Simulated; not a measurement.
Species: Tm3+. Configuration: [Xe] 4f12. Calculated with a radial shooting solver on a logarithmic mesh with Libxc functionals: Dirac Kohn-Sham, PBE, spin-unpolarised, spherical densities, point nucleus; open shells are shared between the two j in proportion to 2j + 1.

Normalised radial functions P(r) = r R(r) (large component), r in bohr:

```
   r/bohr * 5s1/2 (the largest magnitude, 1.06, reaches the edge; | marks zero)
 0.002549                             |  *
 0.003345                             |  *
 0.004426                             |   *
 0.005857                             |   *
 0.007749                             |   *
  0.01025                             |   *
  0.01346                             |   *
  0.01781                             | *
  0.02356                             *
  0.03117                          *  |
  0.04125                        *    |
  0.05414                      *      |
  0.07164                        *    |
  0.09478                             *
   0.1254                             |      *
   0.1646                             |         *
   0.2178                             |    *
   0.2882                       *     |
   0.3813               *             |
   0.5045                    *        |
   0.6622                             |       *
   0.8762                             |                      *
    1.159                             |                          *
    1.534                             |                  *
     2.03                             |        *
    2.664                             |  *
    3.525                             |*
    4.664                             *
```

5s1/2: eigenvalue -83.719 eV, 4 radial nodes at r = 0.0241, 0.0958, 0.250, 0.590 bohr, <r> = 1.21 bohr, 90 % of the charge inside 1.74 bohr.

Timing: the run behind this took 0.22 s (wall time) on one thread (processor not recorded).
